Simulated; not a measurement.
Reactions of `C[SiH2]CC=S`.

Calculated with an electronic-structure code (gas phase, PBE0-D4/def2-TZVP geometries, no zero-point term in ΔE). CBS: MP2 limit from def2 TZ/QZ plus the TZ coupled-cluster correction, frozen cores. This one scheme is used for every species. Functionals use def2-TZVPP. Triplets are unrestricted, without spin–orbit coupling. For Ge outer-core shells are correlated without core-valence functions, which leaves a few kJ/mol of doubt a bond. Scalar relativity is left out up to krypton. One conformer a species, not always the lowest.

```csv
reaction,PBE0-D4 (kJ/mol),HF/CBS(def2) (kJ/mol),MP2/CBS(def2) (kJ/mol),CCSD(T)/CBS(def2) (kJ/mol)
`C[SiH2]CC=S` + H₂O → `OCC=S` + `C[SiH3]`,78,68,98,88
`C[SiH2]CC=S` + `[NH2][ZnH]` → `C[SiH2][NH][ZnH]` + `CC=S`,-57,-81,-62,-64
`C[SiH2]CC=S` + H₂ → `[SiH3]CC=S` + CH₄,-24,-48,-18,-23
`C[SiH2]CC=S` + SiH₄ → `[SiH3][SiH2]CC=S` + CH₄,-16,7,-4,-8
`C[SiH2]CC=S` + `O=CO` → `C[SiH2]C(=O)O` + `CC=S`,16,9,18,12
`C[SiH2]CC=S` + H₂ → `CC=S` + `C[SiH3]`,-14,-48,-6,-15
`C[SiH2]CC=S` → `[SiH3]CC=S` + `[CH2]` (triplet),478,327,495,480
`C[SiH2]CC=S` + `[OH][GeH]([F])[SH]` → `C[O][GeH]([F])[SH]` + `[SiH3]CC=S`,100,87,108,100
`C[SiH2]CC=S` → `CC=S` + `C[SiH]`,250,214,261,239
`C[SiH2]CC=S` → `CCC=S` + `[SiH2]`,296,251,305,281
```

Largest T1 diagnostic: 0.016, for `O=CO`.

Wall-clock times of runs on species here (2 to 13 atoms): PBE0-D4/def2-TZVPP single point (20 runs), 0.05 to 7 s each; PBE0-D4/def2-TZVP vibrational analysis (18 runs), 0.15 s to 3.3 min each. They ran on 2 to 4 threads of various AMD EPYC, Arm Neoverse and Intel Xeon processors (where recorded). Some hosts were shared with other jobs. The program was a development build.
